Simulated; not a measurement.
Reactions of germanium tetrachloride, Cl₄Ge.

Calculated with an electronic-structure code (gas phase, PBE0-D4/def2-TZVP geometries, no zero-point term in ΔE). CCSD(T)/CBS is the MP2 limit (def2-TZVPP, def2-QZVPP) plus CCSD(T) − MP2 in def2-TZVPP, frozen cores. This one scheme is used for every species. Functionals use def2-TZVPP. Elements past krypton have def2 core potentials. For Ge, Hf, I outer-core shells are correlated without core-valence functions, which leaves a few kJ/mol of doubt a bond. Scalar relativity is left out up to krypton. One conformer a species, not always the lowest.

```tsv
reaction	CCSD(T)/CBS(def2) (kJ/mol)
`[Cl][Ge]([Cl])([Cl])[Cl]` + `C#C[SiH2]P` → `C#[C][Ge]([Cl])([Cl])[Cl]` + `P[SiH2]Cl`	-8
`[Cl][Ge]([Cl])([Cl])[Cl]` + H₂ → `[Cl][GeH]([Cl])[Cl]` + HCl	41
`[Cl][Ge]([Cl])([Cl])[Cl]` + `C[NH][AlH][SH]` → `[SH][Ge]([Cl])([Cl])[Cl]` + `C[NH][AlH][Cl]`	?
`[Cl][Ge]([Cl])([Cl])[Cl]` + `CC(C)[NH][Hf]([F])([Cl])[Cl]` → `CC(C)[NH][Ge]([Cl])([Cl])[Cl]` + `[F][Hf]([Cl])([Cl])[Cl]`	-44
`[Cl][Ge]([Cl])([Cl])[Cl]` + `[Cl][Al]([Cl])[I]` → `[Cl][Ge]([Cl])([Cl])[I]` + `[Cl][Al]([Cl])[Cl]`	?
`[Cl][Ge]([Cl])([Cl])[Cl]` + `CCNC` → `CC[N](C)[Ge]([Cl])([Cl])[Cl]` + HCl	31
```

Problem. Fill in the missing values. (Best estimate.)

Solution. The program gave: `[Cl][Ge]([Cl])([Cl])[Cl]` + `C[NH][AlH][SH]` → `[SH][Ge]([Cl])([Cl])[Cl]` + `C[NH][AlH][Cl]`: -41.4 kJ/mol; `[Cl][Ge]([Cl])([Cl])[Cl]` + `[Cl][Al]([Cl])[I]` → `[Cl][Ge]([Cl])([Cl])[I]` + `[Cl][Al]([Cl])[Cl]`: -21.4 kJ/mol.

Largest T1 diagnostic: 0.014, for `[F][Hf]([Cl])([Cl])[Cl]`.

Wall-clock times of runs on species here (2 to 16 atoms): CCSD(T)/def2-QZVPP single point (3 runs), 0.15 to 31 s each on 2 to 4 threads; PBE0-D4/def2-TZVP vibrational analysis (18 runs), 0.15 s to 6.7 min each on 2 to 5 threads, plus one NVIDIA H100 GPU for 4 of the runs. They ran on various AMD EPYC, Arm Neoverse and Intel Xeon processors (where recorded). Some hosts and some GPUs were shared, and the program was a development build.
